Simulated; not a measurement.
Values are calculated unless marked as measured or tabulated.
Ti4+, configuration [Ne] 3s2 3p5.75 4p0.25 (fractional occupations, a model configuration). Level of theory: scalar-relativistic Kohn-Sham, PBE, spin-unpolarised, spherical densities, finite nucleus; Fermi nuclear charge, rms radius 3.5921 fm (a radial shooting solver on a logarithmic mesh with Libxc functionals).

Radial electron density D(r) = 4 pi r^2 rho(r):

r (bohr)  D(r) (e/bohr)
0.005701          2.411
0.007423          3.763
0.009589          5.671
0.01249           8.409
0.01613           11.88
0.021             16.17
0.02713           20.54
0.03533           24.32
0.046             26.13
0.05942           25.25
0.07737           22.29
0.09995           19.82
0.1301            20.62
0.1681            24.75
0.2189            28.08
0.285             25.05
0.3682            16.45
0.4794            8.883
0.6193            7.726
0.8064            9.427
1.042             8.181
1.356             4.190
1.766             1.249
2.282            0.3070
2.971            0.1136
3.838           0.03857
4.997          0.005469
6.455         0.0002704

D(r) has 3 maxima, at r = 0.0479, 0.226, 0.846 bohr, and minima at 0.109, 0.572 bohr, inside which lie 2.14, 10.38 electrons.

The calculation behind this took 0.07 s of wall time on one thread of Arm Neoverse V2. The host was shared, so the time is rough.
